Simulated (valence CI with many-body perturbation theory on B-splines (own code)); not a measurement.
At14+: what each term of the Hamiltonian does

Calculated by configuration interaction combined with many-body perturbation theory (CI+MBPT): three valence electrons over a frozen Dirac-Fock core [Xe] 4f14, radial functions for each j: 9 s, 9 p, 10 d, 8 f, 5 g, 3 h, 1 i, with the one-electron correlation potential Σ1, the two-electron term Σ2, the three-electron term Σ3, Breit, model QED; selected CI, second order for the rest (own B-spline code, finite nucleus).

No measured levels were compared; by estimate terms of the open shell hold to 2 to 4 % of their energy, and close levels can change places. The list stops below the first excitations out of the core. Only levels of the ground parity were solved; by the run's estimate the other parity begins above the list, which can be wrong where configurations are misplaced.

Each rung adds one term. CI alone is the Dirac-Coulomb CI over the frozen core; QED comes last and gives the full result, which names the levels. Energies are above (5d3/2^3) J=3/2 on the same rung, in eV.

Levels are named by their leading jj configuration (3d3/2^4 stands for four electrons in 3d with j = 3/2), which in mixed levels can hold well under half, so a name can repeat and another be missing. Letters in brackets count levels of one name in rising energy.

| Level | CI alone |
| --- | --- |
| (5d3/2^2 5d5/2) J=5/2 [a] | 3.856 |
| (5d3/2^2 5d5/2) J=3/2 | 5.108 |
| (5d3/2^2 5d5/2) J=7/2 | 5.503 |
| (5d3/2^2 5d5/2) J=9/2 | 5.925 |
| (5d3/2^2 5d5/2) J=1/2 | 5.917 |
| (5d3/2^2 5d5/2) J=5/2 [b] | 8.980 |
| (5d3/2 5d5/2^2) J=7/2 [a] | 9.545 |
| (5d3/2 5d5/2^2) J=9/2 | 10.173 |
| (5d3/2 5d5/2^2) J=3/2 [a] | 10.893 |
| (5d3/2 5d5/2^2) J=1/2 | 11.297 |
| (5d3/2 5d5/2^2) J=11/2 | 12.055 |
| (5d3/2 5d5/2^2) J=5/2 [a] | 12.376 |
| (5d3/2 5d5/2^2) J=5/2 [b] | 12.981 |
| (5d3/2 5d5/2^2) J=7/2 [b] | 13.594 |
| (5d5/2^3) J=9/2 | 15.579 |
| (5d3/2 5d5/2^2) J=3/2 [b] | 15.487 |

(1) What do these energies become with core correlation, Breit and QED?

(2) How does the ionisation energy move along the ladder, and which term matters most?

Answers

(1) (5d3/2^2 5d5/2) J=5/2 [a] 3.936 (+0.0799); (5d3/2^2 5d5/2) J=3/2 5.168 (+0.0592); (5d3/2^2 5d5/2) J=7/2 5.509 (+0.0063); (5d3/2^2 5d5/2) J=9/2 5.843 (-0.0825); (5d3/2^2 5d5/2) J=1/2 5.956 (+0.0387); (5d3/2^2 5d5/2) J=5/2 [b] 9.004 (+0.0241); (5d3/2 5d5/2^2) J=7/2 [a] 9.647 (+0.1023); (5d3/2 5d5/2^2) J=9/2 10.232 (+0.0592); (5d3/2 5d5/2^2) J=3/2 [a] 11.081 (+0.1880); (5d3/2 5d5/2^2) J=1/2 11.507 (+0.2103); (5d3/2 5d5/2^2) J=11/2 11.952 (-0.1025); (5d3/2 5d5/2^2) J=5/2 [a] 12.298 (-0.0773); (5d3/2 5d5/2^2) J=5/2 [b] 13.038 (+0.0570); (5d3/2 5d5/2^2) J=7/2 [b] 13.503 (-0.0910); (5d5/2^3) J=9/2 15.753 (+0.1743); (5d3/2 5d5/2^2) J=3/2 [b] 15.848 (+0.3606).

(2) CI alone 284.88, + Σ1 286.89, + Σ2 287.90, + Σ3 287.90, + Breit 287.76, + QED 287.80 eV. The largest step is Σ1, 2.01 eV. NIST lists 287 ± 3 eV (theoretical).

Run time: the run behind this took 1.7 min (wall time) on one thread of Intel Xeon Platinum 8488C (Sapphire Rapids). The host was shared, so the time is rough.
